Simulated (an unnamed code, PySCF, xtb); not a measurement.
Process, species as SMILES: CC1=C(F)OC1 [4-fluoro-3-methyl-2H-oxete] + 7 [H][H] (H2) -> 4 C (CH4) + F (HF) + O (H2O)
Each molecule is optimised on its own at B3LYP-D3(BJ)/def2-TZVP (unnamed code), one conformer each, not searched for the lowest.
Geometry of the first species:
```xyz
11

C      2.0730    -0.3381     0.2524
C      0.6025    -0.3348     0.0876
C     -0.3950     0.5299    -0.0761
F     -0.5644     1.8289    -0.1734
O     -1.4825    -0.2883    -0.1485
C     -0.4876    -1.3874     0.0291
H      2.3749    -0.7906     1.2015
H      2.4587     0.6817     0.2341
H      2.5705    -0.8960    -0.5463
H     -0.7114    -1.9295     0.9467
H     -0.5110    -2.0374    -0.8444
```
Charge 0, spin multiplicity 1.

Quantity: energy of full hydrogenation (0 K, with B3LYP-D3(BJ) harmonic zero-point energies from PySCF), in kcal/mol. Cores are frozen in the correlated levels unless marked. Spin-orbit coupling is left out. No relativistic terms. CBS(X,Y): correlation extrapolated as X^-3; Hartree-Fock from the larger set. The bracket is a focal-point correction in the basis named.

```csv
level,program,energy of full hydrogenation (kcal/mol),minus last row
GFN1-xTB,xtb,-173.2,-28.3
HF/cc-pVTZ,unnamed code,-159.9,-15.0
RI-HF/aug-cc-pVQZ,unnamed code,-161.4,-16.5
BLYP-D4/def2-TZVPD,unnamed code + dftd4,-129.3,15.6
r2SCAN0-D4/def2-TZVPD,unnamed code + dftd4,-146.0,-1.1
HSE06-D4/def2-TZVPD,unnamed code + dftd4,-143.8,1.1
HSE06/def2-TZVPD,unnamed code,-145.9,-1.0
CAM-B3LYP-D4/def2-TZVPD,unnamed code + dftd4,-144.9,0.0
LC-wPBE/def2-TZVPD,unnamed code,-147.8,-2.9
B2PLYP/def2-TZVPD,unnamed code,-142.2,2.7
MP2/cc-pVDZ,unnamed code,-135.5,9.4
RI-MP2/aug-cc-pVQZ,unnamed code,-143.9,1.0
RI-MP2/cc-pVQZ,unnamed code,-143.4,1.5
"RI-MP2/CBS(aug-cc-pVTZ,aug-cc-pVQZ)+[CCSD(T)-MP2]/aug-cc-pVDZ",unnamed code,-143.8,1.1
"RI-MP2/CBS(cc-pVTZ,cc-pVQZ)+[CCSD(T)-MP2]/cc-pVTZ",unnamed code,-144.9,0.0
```
